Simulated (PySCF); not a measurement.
**A survey of ²⁹Si NMR shifts**

Relativity neglected, no solvent model, rapidly exchanging positions averaged, a single conformation. Structure optimised with GFN2-xTB; σ from GIAO-PBE0/pcSseg-1; PySCF 2.14.0 with density-fitted response routines.

Shieldings were converted by a linear fit to measured shifts: ²⁹Si (scatter 8.9 ppm rms, 25.8 ppm with the 6 outliers that the fit left out vs TMS, solution or neat liquid). A few per cent of atoms miss by over 2 rms, more outside the fitted compound classes.

**Question.** Give the ²⁹Si shifts of `CCOC1=C[C@H](F)[SiH2]1`, `C[C@H]1C=C1C[SiH3]`, `C=C/C=C(\C)[SiH3]`.

**Answer.** 
```tsv
compound	environment	δ (ppm)
CCOC1=C[C@H](F)[SiH2]1	silicon bonded to 2 C, 2 H, in a 4-membered ring	-31.9
C[C@H]1C=C1C[SiH3]	silicon bonded to C, 3 H	-71.1
C=C/C=C(\C)[SiH3]	silicon bonded to C, 3 H	-61.0
```

**Question.** Match the shifts -13.3, -31.1, -48.4, -63.2, -73.6, -107.0 ppm to `CS[SiH2]CF`, `C[SiH]1CC=CC1`, `O=C=C(C=O)[C@H]([SiH3])CCl`, `C=CN([SiH3])[C@@H](C)CC#N`, `C#CC[SiH3]`, `C=CC[SiH]1CC1`.

**Answer.** -13.3: C[SiH]1CC=CC1 (silicon bonded to 3 C, H, in a 5-membered ring); -31.1: CS[SiH2]CF (silicon bonded to C, S, 2 H); -48.4: C=CN([SiH3])[C@@H](C)CC#N (silicon bonded to N, 3 H); -63.2: C#CC[SiH3] (silicon bonded to C, 3 H); -73.6: O=C=C(C=O)[C@H]([SiH3])CCl (silicon bonded to C, 3 H); -107.0: C=CC[SiH]1CC1 (silicon bonded to 3 C, H, in a 3-membered ring).

Run times: 9 timed runs behind this (PBE0/pcSseg-1 NMR shielding; inputs of 10 to 21 atoms) needed 15 to 60 s of wall time each (median 26 s), on one thread of various Arm Neoverse and Intel Xeon processors (where recorded). Some hosts were shared with other jobs, which can slow a run.
